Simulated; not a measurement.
Results of a calculation; reference values are marked as such.
Problem. Spin polarisation of the 6p4 shell in the francium ion Fr3+. Start: [Hg] 6p(up 2, down 2); electrons of 6p are moved from spin down to spin up, other shells keep equal spins. Code: a radial shooting solver on a logarithmic mesh with Libxc functionals. Model: scalar-relativistic Kohn-Sham, SCAN, spin-polarised, spherical densities, finite nucleus; meta-GGA in the generalised Kohn-Sham scheme; Fermi nuclear charge, rms radius of each element as measured or else 0.836 A^(1/3) + 0.57 fm. Estimate the energy gained and the exchange splitting at a moment of 2 Bohr magnetons.

Solution. At moment 2 the spin-polarisation energy is -1.216 eV and the 6p exchange splitting 2.237 eV, that is 1.118 eV per Bohr magneton; E = -I m^2/4 would give I = 1.216 eV.

Cost: of two timed runs behind this, the shorter took 0.32 s of wall time and the longer 0.38 s, on one thread (processor not recorded).
